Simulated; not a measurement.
A set of 12 reactions (ligand exchange), with CCSD(T)/CBS values in kJ/mol:

```tsv
reaction	ΔE
`[OH][GaH][CH2]S` + H–F → `[OH][GaH][F]` + CH₃SH	-89.7
`[OH][AlH][CH2][GeH3]` + `C=CN[SiH2]Cl` → `C=C[N]([GeH3])[SiH2]Cl` + `[CH3][AlH][OH]`	-15.8
`CN([SiH3])P` + `CSCS` → `CSCS[SiH3]` + `CNP`	-7.9
`[CH3][GeH2][SiH2]N` + HCl → `N[SiH2][GeH2][Cl]` + CH₄	-95.8
`[SiH3]C[SiH2][GaH2]` + H₂Te → `[SiH3]C[SiH2][TeH]` + `[GaH3]`	-42.0
`C[CH2][Al]([CH3])[Cl]` + `C/N=C(\C)NC` → `CC1=[N+](C)[Al-]([CH3])([Cl])[N]1C` + `CC`	-211.4
`C[SiH]([AlH2])CF` + H₂S → `C[SiH](S)CF` + `[AlH3]`	-67.7
`[OH][AlH][CH2][GeH3]` + `CO[SiH2]N` → `CO[SiH2][NH][GeH3]` + `[CH3][AlH][OH]`	-10.1
`CN(C)B(N)N` + HCl → `NB(N)Cl` + `CNC`	-17.6
`CBC(N)=[Se]` + `C[SiH2]O` → `CBO[SiH2]C` + `NC=[Se]`	-96.3
`C[SiH](N)[InH2]` + CH₃NH₂ → `CN[SiH](C)N` + `[InH3]`	-45.5
`[SiH3]BS` + `N[SiH2]S` → `N[SiH2]S[SiH3]` + `BS`	-76.3
```

Computed with an electronic-structure code on PBE0-D4/def2-TZVP structures; ΔE is electronic, products minus reactants. CCSD(T)/CBS is the MP2 limit (def2-TZVPP, def2-QZVPP) plus CCSD(T) − MP2 in def2-TZVPP, frozen cores. This one scheme is used for every species. Functionals use def2-TZVPP. B3LYP here is the variant with VWN-RPA as its local correlation; programs differ in this. Elements past krypton have def2 core potentials. For Ga, Ge, In, Se, Te outer-core shells are correlated without core-valence functions, which leaves a few kJ/mol of doubt a bond. Scalar relativity is left out up to krypton. One conformer a species, not always the lowest. Close contacts that the SMILES don't draw, and that count in the energies: Se···B 2.36 Å in `CBC(N)=[Se]`.

Give the mean, mean absolute and largest difference (level minus CCSD(T)/CBS, kJ/mol) for: PBE-D4, r2SCAN-D4, B3LYP-D4, ωB97X-V, PBE, r2SCAN, HF/def2-TZVPP, SCS-MP2/def2-TZVPP, CCSD/def2-TZVPP, CCSD(T)/def2-TZVPP, HF/def2-QZVPP, MP2/def2-QZVPP, SCS-MP2/def2-QZVPP, HF/CBS(def2). (Estimate.)

The program gave:
```
             level   mean  mean absolute  largest
            PBE-D4    4.8            8.1     16.9
         r2SCAN-D4   -1.6            5.0    -12.8
          B3LYP-D4   -2.7            3.6    -13.0
           ωB97X-V   -3.5            4.2    -17.4
               PBE    5.4           10.7     17.5
            r2SCAN   -1.3            5.1    -14.5
     HF/def2-TZVPP  -13.5           16.3    -41.3
SCS-MP2/def2-TZVPP   -4.6            5.4    -13.9
   CCSD/def2-TZVPP   -0.9            3.9    -11.5
CCSD(T)/def2-TZVPP    0.1            3.1     -7.1
     HF/def2-QZVPP  -14.1           17.1    -44.2
    MP2/def2-QZVPP   -3.4            4.2    -10.3
SCS-MP2/def2-QZVPP   -5.0            5.6    -11.7
      HF/CBS(def2)  -14.2           17.2    -44.6
```

The largest T1 diagnostic in the set is 0.017, for `NC=[Se]` (customary mark 0.02).

CCSD(T)/CBS is a level of theory with its own doubt, and the functionals carry their triple-zeta basis error, so these figures describe this set and don't rank the functionals.

Wall times of runs on species here (2 to 21 atoms): PBE-D4/def2-TZVPP single point (45 runs), 0.2 to 9 s each on 2 to 4 threads, plus one NVIDIA H100 GPU for 3 of the runs; B3LYP-D4/def2-TZVPP single point (45 runs), 0.25 to 15 s each on 2 to 4 threads, plus one NVIDIA H100 GPU for 3 of the runs; wB97X-V/def2-TZVPP single point (45 runs), 0.4 to 16 s each on 2 to 4 threads, plus one NVIDIA H100 GPU for 3 of the runs; CCSD(T)/def2-QZVPP single point (13 runs), 0.75 s to 4.8 min each on 2 to 4 threads, plus one NVIDIA H100 GPU for 2 of the runs; PBE0-D4/def2-TZVP relaxation (45 runs), 0.6 s to 2.6 min each on 2 to 4 threads, plus one NVIDIA H100 GPU for 4 of the runs; PBE0-D4/def2-TZVP vibrational analysis (38 runs), 1.2 s to 5.5 min each on 2 to 4 threads. They ran on various AMD EPYC, Arm Neoverse and Intel Xeon processors (where recorded). Some hosts and some GPUs were shared with other jobs. The program was a development build.
